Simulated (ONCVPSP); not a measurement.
Pseudopotential generation for U (Z = 92): ONCV, PBE, scalar-relativistic.

```json
{
  "Element": "uranium (U)",
  "Generator": "ONCVPSP 4.0.1",
  "Type": "optimised norm-conserving Vanderbilt (ONCV)",
  "Functional": "PBE",
  "Relativity": "scalar-relativistic",
  "Frozen core": "[Xe] 4f14 5d10",
  "Valence charge": "14",
  "Reference configuration": "5f3 6s2 6p6 6d1 7s1 (charge +1)",
  "Partial waves": "6s+7s: rc 1.90 bohr, ncon 4, nbas 8, qcut 8.2 1/bohr, 2 projectors; 6p: rc 2.15 bohr, ncon 3, nbas 6, qcut 3.3 1/bohr, 2 projectors, debl 1.3 Ha; 6d: rc 4.00 bohr, ncon 4, nbas 9, qcut 4.6 1/bohr, 2 projectors, debl 3.3 Ha; 5f: rc 1.15 bohr, ncon 4, nbas 7, qcut 8.3 1/bohr, 1 projector",
  "Local potential": "polynomial inside 0.95 bohr (lpopt 5, dvloc0 6 Ha)",
  "Core correction": "Teter function, fcfact 1.75, rcfact 1.6"
}
```

All-electron outer shells of the reference configuration (PBE, scalar-relativistic, ld1.x):

| shell | level (eV) | outermost node (bohr) | outermost maximum (bohr) |
| --- | --- | --- | --- |
| 5d | -105.03 | 0.43 | 0.80 |
| 6s | -53.94 | 0.78 | 1.35 |
| 6p | -29.31 | 0.89 | 1.61 |
| 5f | -9.38 | 0.44 | 1.05 |
| 7s | -9.29 | 1.74 | 3.33 |
| 6d | -7.87 | 1.07 | 2.35 |

Q: Is a potential produced?

A: No. ONCVPSP 4.0.1 stopped with "ERROR pspot: first pseudo wave function has node, program will stop": the optimised pseudo-wave of the first projector has a node, so the radial equation cannot be inverted for a potential. It happened in the s channel.

Timing: the ONCVPSP run behind this lasted 0.2 s of wall time on one thread (processor not recorded).
